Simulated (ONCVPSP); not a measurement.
# Building the ONCV potential for curium (revPBE, scalar-relativistic).

The input file (ONCVPSP 4.0.1):

```
# ATOM AND REFERENCE CONFIGURATION
# atsym  z   nc   nv     iexc    psfile
  Cm 96.00   13    5  -102130      upf
#
#   n    l    f
    1    0    2.00
    2    0    2.00
    2    1    6.00
    3    0    2.00
    3    1    6.00
    3    2   10.00
    4    0    2.00
    4    1    6.00
    4    2   10.00
    4    3   14.00
    5    0    2.00
    5    1    6.00
    5    2   10.00
    5    3    7.00
    6    0    2.00
    6    1    6.00
    6    2    1.00
    7    0    2.00
#
# PSEUDOPOTENTIAL AND OPTIMIZATION
# lmax
    3
#
#   l,   rc,      ep,       ncon, nbas, qcut
    0    1.90    0.00    4    8    8.10
    1    2.10    0.00    5    9    5.70
    2    3.65    0.00    4    8    5.00
    3    0.95    0.00    3    6   13.70
#
# LOCAL POTENTIAL
# lloc, lpopt,  rc(5),   dvloc0
    4    5    0.85   -1.00
#
# VANDERBILT-KLEINMAN-BYLANDER PROJECTORs
# l, nproj, debl
    0    2    3.80
    1    3    1.20
    2    2    0.70
    3    2    1.00
#
# MODEL CORE CHARGE
# icmod, fcfact, rcfact
    2    0.65    1.15
#
# LOG DERIVATIVE ANALYSIS
# epsh1, epsh2, depsh
   -4.00    5.00    0.02
#
# OUTPUT GRID
# rlmax, drl
    6.00    0.01
#
# TEST CONFIGURATIONS
# ncnf
    4
# nvcnf
#   n    l    f
    5
    5    3    7.00
    6    0    2.00
    6    1    6.00
    6    2    1.00
    7    0    1.00
#
    5
    5    3    7.00
    6    0    2.00
    6    1    6.00
    6    2    1.00
    7    0    0.00
#
    5
    5    3    7.00
    6    0    2.00
    6    1    6.00
    6    2    0.00
    7    0    0.00
#
    5
    5    3    7.00
    6    0    1.00
    6    1    6.00
    6    2    1.00
    7    0    2.00
#
```

Command:

```bash
oncvpsp.x < Cm.dat > Cm.out
```

The program printed (shortened: citation, most of the input echo, consistency checks and plot data are left out):

```
ONCVPSP  (Optimized Norm-Conservinng Vanderbilt PSeudopotential)
scalar-relativistic version 4.0.1

#   n    l    f        energy (Ha)
    1    0    2.00    -4.7402444E+03
    2    0    2.00    -9.0112275E+02
    2    1    6.00    -7.3587137E+02
    3    0    2.00    -2.3072673E+02
    3    1    6.00    -1.8536347E+02
    3    2   10.00    -1.4882989E+02
    4    0    2.00    -6.0358613E+01
    4    1    6.00    -4.5581761E+01
    4    2   10.00    -3.1685600E+01
    4    3   14.00    -1.7282039E+01
    5    0    2.00    -1.3754634E+01
    5    1    6.00    -9.0943379E+00
    5    2   10.00    -4.4477934E+00
    5    3    7.00    -2.4926800E-01
    6    0    2.00    -2.0590650E+00
    6    1    6.00    -9.5297618E-01
    6    2    1.00    -7.1917294E-02
    7    0    2.00    -1.6421536E-01

Reference configufation results
  iterations    34
  all-electron total energy (Ha)   -3.12262483D+04

Begin loop to  construct optimized pseudo wave functions
and semi-local pseudopoentials for all angular momenta

Calculating optimized projector #   1

 for l=   0

    Fraction of norm inside rc  0.897700
    Optimizing pswf for qcut=   8.11 a_B^-1,  ecut=  32.88 Ha
    Residual kinetic energy error=  3.74D-08 Ha
 ERROR pspot:  first pseudo wave function has node,          program will stop
 ERROR pspot: try changing psp parameters for this l
```

The run stopped because the optimised pseudo-wave of the first projector has a node, so the radial equation cannot be inverted for a potential.

The run took about 0.24 s on one core of a shared server CPU.
